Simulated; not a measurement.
The numbers below are computed, except where a source is named.
Species: Db2+. Configuration: [Rn] 5f14 6d2 7s1 (the NIST ground configuration). Level of theory: scalar-relativistic Kohn-Sham, SCAN, spin-unpolarised, spherical densities, finite nucleus; meta-GGA in the generalised Kohn-Sham scheme; Fermi nuclear charge, rms radius 5.96 fm (estimated from 0.836 A^(1/3) + 0.57 fm) (a radial shooting solver on a logarithmic mesh with Libxc functionals).

Normalised radial functions P(r) = r R(r), r in bohr:

| r | 5p |
|---|---|
| 0.0004781 | 0.0032 |
| 0.0005565 | 0.0040 |
| 0.0006531 | 0.0052 |
| 0.0007603 | 0.0066 |
| 0.0008922 | 0.0084 |
| 0.001039 | 0.0106 |
| 0.001219 | 0.0136 |
| 0.001419 | 0.0172 |
| 0.001665 | 0.0219 |
| 0.001939 | 0.0276 |
| 0.002257 | 0.0347 |
| 0.002648 | 0.0441 |
| 0.003083 | 0.0553 |
| 0.003618 | 0.0699 |
| 0.004212 | 0.0870 |
| 0.004943 | 0.1091 |
| 0.005754 | 0.1344 |
| 0.006753 | 0.1663 |
| 0.007861 | 0.2018 |
| 0.009152 | 0.2424 |
| 0.01074 | 0.2900 |
| 0.0125 | 0.3385 |
| 0.01467 | 0.3899 |
| 0.01708 | 0.4350 |
| 0.02004 | 0.4718 |
| 0.02334 | 0.4883 |
| 0.02738 | 0.4759 |
| 0.03188 | 0.4252 |
| 0.03711 | 0.3281 |
| 0.04355 | 0.1719 |
| 0.0507 | -0.0226 |
| 0.0595 | -0.2551 |
| 0.06927 | -0.4664 |
| 0.08129 | -0.6263 |
| 0.09463 | -0.6631 |
| 0.111 | -0.5352 |
| 0.1293 | -0.2475 |
| 0.1505 | 0.1578 |
| 0.1766 | 0.5970 |
| 0.2056 | 0.8854 |
| 0.2413 | 0.9123 |
| 0.2809 | 0.6146 |
| 0.3296 | 0.0173 |
| 0.3837 | -0.6592 |
| 0.4503 | -1.2570 |
| 0.5243 | -1.5572 |
| 0.6103 | -1.5437 |
| 0.7162 | -1.2622 |
| 0.8338 | -0.8816 |
| 0.9785 | -0.5110 |
| 1.139 | -0.2587 |
| 1.337 | -0.1054 |
| 1.556 | -0.0371 |
| 1.826 | -0.0100 |
| 2.126 | -0.0023 |
| 2.475 | -0.0004 |
| 2.904 | 0.0000 |
| 3.381 | 0.0000 |
| 3.968 | 0.0000 |
| 4.619 | 0.0000 |
| 5.421 | 0.0000 |
| 6.311 | 0.0000 |
| 7.405 | 0.0000 |
| 8.621 | 0.0000 |

5p: eigenvalue -376.78 eV, 3 radial nodes at r = 0.0499, 0.142, 0.331 bohr, <r> = 0.589 bohr, 90 % of the charge inside 0.834 bohr.

The run behind this took 0.23 s of wall time on one thread (processor not recorded).
